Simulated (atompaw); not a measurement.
# iron: PAW (atompaw) pseudisation with PBE, scalar-relativistic reference atom.

Input for atompaw 4.2.0.5:

```
Fe 26
GGA-PBE scalarrelativistic loggrid 1500 logderivrange -10 5 376
4 4 3 0 0 0
4 0 0.5
4 1 0
3 2 6
0 0 0
c
c
v
v
c
v
v
v
2
1.85 1.45 1.65 1.55
n
n
y
-0.35
n
custom rrkj vanderbiltortho besselshape
bessel
1.20
1.65
0.90
1.45
1.85
1.85
PWSCFOUT
UPFDX 0.0125d0 UPFXMIN -7.d0 UPFZMESH 26.d0
END
```

Command:

```bash
atompaw < Fe.input > Fe.log
```

Output (summary file):

```
Completed calculations for Fe (AE)

 Exchange-correlation type: GGA, Perdew-Burke-Ernzerhof

 Radial integration grid is logarithmic
 r0 =   3.1899155E-04 h =   8.2937802E-03   n =      1500 rmax =   8.0000000E+01

 Scalar relativistic calculation

 AEatom converged in  29 iterations
   nz     =  26.00
   delta  =       3.333940750523E-17

 All Electron Orbital energies:
  n  l      occupancy      energy
  1  0      2.0000000E+00 -5.1540059E+02
  2  0      2.0000000E+00 -6.1214264E+01
  3  0      2.0000000E+00 -7.8898330E+00
  4  0      5.0000000E-01 -1.1886259E+00
  2  1      6.0000000E+00 -5.2302861E+01
  3  1      6.0000000E+00 -5.3939996E+00
  4  1      0.0000000E+00 -7.8923726E-01
  3  2      6.0000000E+00 -1.5205336E+00

 Total energy
   Total                    :    -2543.73493663386625

 ---
 Completed calculations for Fe (SC)

 Exchange-correlation type: GGA, Perdew-Burke-Ernzerhof

 Radial integration grid is logarithmic
 r0 =   3.1899155E-04 h =   8.2937802E-03   n =      1500 rmax =   8.0000000E+01

 Scalar relativistic calculation

 SCatom converged in   1 iterations
   nz     =  26.00
   delta  =       2.557990385635E-17

 Valence Electron Orbital energies:
  n  l      occupancy      energy
   3  0      2.0000000E+00 -7.8898330E+00
   4  0      5.0000000E-01 -1.1886259E+00
   3  1      6.0000000E+00 -5.3939996E+00
   4  1      0.0000000E+00 -7.8923726E-01
   3  2      6.0000000E+00 -1.5205336E+00

 Total energy
   Total                    :    -2543.73493663350791
   Valence                  :     -327.43950727438789

 PAW parameters:
       lmax =            2
         rc =    1.8524002028615802
        irc =         1046
   rc_shape =    1.4563244377748168
    rc_vloc =    1.6630336874433231
    rc_core =    1.5562515177766538
   Vloc: truncated form - Vps(r)=A.sin(qr)/r for r<rc
   Projector type: RRKJ pseudization + Vanderbilt ortho.
   Bessel compensation charge shape zeroed at   1.4563E+00

 Number of basis functions     6
 No.   n  nodes  l      Energy         Cp coeff         Occ
  1    3    2    0   -0.7889833E+01 -0.2415825E+00  0.2000000E+01
  2    4    3    0   -0.1188626E+01 -0.1104950E+01  0.5000000E+00
  3    3    1    1   -0.5394000E+01 -0.5112373E+00  0.6000000E+01
  4    4    2    1   -0.7892373E+00 -0.2748965E+01  0.0000000E+00
  5    3    0    2   -0.1520534E+01 -0.1659290E+01  0.6000000E+01
  6  999    1    2   -0.3500000E+00 -0.6084797E-01  0.0000000E+00

 Eigenvalues of overlap operator (in the basis of projectors):
    1        6.67958494E-02
    2        8.11057701E-02
    3        1.22754255E-01
    4        1.51247234E+01
    5        3.01880437E+01
    6        4.23025559E+01

 Orbital leakage outside PAW augmentation regions
   orb  is_core?  %out_of_sphere
   1 0    T          -0.00
   2 0    T           0.00
   3 0    F           0.54
   4 0    F          79.89
   2 1    T           0.00
   3 1    F           1.37
   4 1    F          90.43
   3 2    F          11.00

 Summary of PAW energies
   Total valence energy     :   -327.43952015397679
   Smooth energy            :    146.49705769794264
   One center               :   -473.93657785191942
   Smooth kinetic           :     82.10022438151698
   Vloc energy              :     61.17993764485242
   Smooth exch-corr         :    -21.22015589944565
   One-center xc            :    -89.29978250561912
```

The run took about 3 s on one core of a shared server CPU.
